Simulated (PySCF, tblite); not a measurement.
Task: What does the GFN2-xTB structure of `C=C(C)[Si](N)(N)C#N` look like in three dimensions?

Result: 
```xyz
17
C4H9N3Si angstrom
C     -1.4874   -1.5194   -0.3160
C     -0.9370   -0.3135   -0.2739
C     -1.7109    0.9076   -0.6729
Si     0.8456   -0.0237    0.2953
N      1.1595    1.0599    1.5985
N      1.7108    0.6404   -1.0393
C      1.4879   -1.6667    0.9404
N      1.8907   -2.6770    1.2992
H     -0.9457   -2.4048   -0.0263
H     -2.5053   -1.6739   -0.6430
H     -1.8299    1.5697    0.1848
H     -2.6980    0.6472   -1.0503
H     -1.1701    1.4602   -1.4395
H      1.0432    2.0468    1.4390
H      0.8578    0.8158    2.5272
H      2.6617    0.9377   -0.8901
H      1.6198    0.2057   -1.9430
```

Any rigid rotation of these coordinates is as good. Atoms count from 1 in this order. Si4 (four-coordinate silicon) is distorted tetrahedral (angles from 103.2° to 119.7°). The 2 C–C bonds span 1.326 Å (C1=C2, drawn double) to 1.500 Å (C2–C3, drawn single), a spread of 0.174 Å. Of the pairs four or more bonds apart, C7···H9 is among the closest relative to their van der Waals radii: 2.72 Å, 94 % of the sum of Bondi's values. N5 (silicon-bound nitrogen) has angles 119.4°, 118.4° and 110.5°, sum 348.2°, 0.24 Å off the plane of its three neighbours.

Bonds between heavy atoms (Å): C1=C2 1.326, C2–C3 1.500, C2–Si4 1.894, Si4–N5 1.724, Si4–N6 1.724, Si4–C7 1.878, C7≡N8 1.145.

Computed geometry: GFN2-xTB, gas phase.

Point group: C1 (no symmetry element, even within 0.4 Å). Its GFN2-xTB frequencies are all real (lowest 30 cm⁻¹). The numbers are those of one conformer (C1–C2–Si4–N5 -124°, C2–Si4–N5–H -72° and 68°, C2–Si4–N6–H 174° and -47°). 3 starts were optimised and ended at 0.00, 0.47 and 0.84 kcal/mol (GFN2-xTB); the lowest of these is shown.

Timing: one of the runs behind this, the PBE0/pcSseg-1 NMR shielding run (17 atoms in its input), took 52 s of wall time on one thread (processor not recorded).
